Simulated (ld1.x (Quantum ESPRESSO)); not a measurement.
## Transferability test, PAW potential for Es (Z = 99)

ld1.x (Quantum ESPRESSO) 7.5 input, shortened:

```
&input
   title='Es', zed=99., rel=1, dft='PBE', iswitch=3,
   config='[Rn] 5f11 6d0 7s1.5 7p0.5'
 /
 &inputp
   pseudotype=3, lpaw=.true., tm=.true., lloc=-1, rcloc=2.30,
   nlcc=.true., rcore=0.85,
   which_augfun='PSQ', rmatch_augfun_nc=.true.
 /
8
6S  1  0   2.00   0.00  1.85  2.00  0.0
7S  2  0   1.50   0.00  1.85  2.00  0.0
6P  2  1   6.00   0.00  2.15  2.60  0.0
7P  3  1   0.50   0.00  2.15  2.60  0.0
6D  3  2   0.00   0.00  3.95  4.20  0.0
6D  3  2   0.00   0.65  3.95  4.20  0.0
5F  4  3  11.00   0.00  1.40  1.50  0.0
5F  4  3   0.00   3.25  1.40  1.50  0.0
 &test
   configts(1)='5f11 6s2 6p6 6d0 7s1.5 7p0.5'
 /
```

Energies are relative to the spin-unpolarised reference configuration 5f11 6s2 6p6 6d0 7s1.5 7p0.5; without spin polarisation the order of configurations can differ from experiment. Not all tests gave a result: test run stopped at test 6 of 7 (negative rho). The frozen-core shift is the all-electron ΔE with the core orbitals held at their reference shape minus the fully relaxed ΔE.

Its overlap operator is not positive definite in a basis up to 400 Ry (lowest eigenvalue s -0.01, p -0.22, d -3.67), so the file is unfit for use: the generalised eigenproblem breaks down once the basis is large enough, and its test numbers describe a broken file.

```json
{"valence configuration": "5f11 6s2 6p6 6d0 7s2 7p0", "charge": "0", "ΔE all-electron (eV)": "-1.618", "error AE − PS (meV)": "+1.5", "frozen-core shift (meV)": "-1.6"}
{"valence configuration": "5f11 6s2 6p6 6d0 7s1 7p0", "charge": "+1", "ΔE all-electron (eV)": "5.045", "error AE − PS (meV)": "-4.0", "frozen-core shift (meV)": "+4.3"}
{"valence configuration": "5f11 6s2 6p6 6d0 7s0 7p0", "charge": "+2", "ΔE all-electron (eV)": "17.525", "error AE − PS (meV)": "-13", "frozen-core shift (meV)": "+14"}
{"valence configuration": "5f11 6s2 6p6 6d0 7s1.5 7p0", "charge": "+0.5", "ΔE all-electron (eV)": "1.032", "error AE − PS (meV)": "-0.6", "frozen-core shift (meV)": "+0.8"}
{"valence configuration": "5f11 6s2 6p6 6d0 7s0 7p2", "charge": "0", "ΔE all-electron (eV)": "5.337", "error AE − PS (meV)": "-4.3", "frozen-core shift (meV)": "+5.3"}
```

Levels in the configuration 5f11 6s2 6p6 6d0 7s0 7p0:

| level | all-electron (eV) | pseudo (eV) |
| --- | --- | --- |
| 5f | -19.025 | -19.019 |
| 6s | -72.772 | -72.771 |
| 6p | -39.053 | -39.054 |

A variational frozen-core shift is positive and of second order in the change. This column holds negative values, so the frozen-core run of ld1.x carries numerical noise or an error of first order here, and the column gives no more than the rough size of the effect.

The ghost test of this file was not conclusive.

The calculation behind this needed 4.3 s of wall time on one thread (processor not recorded).
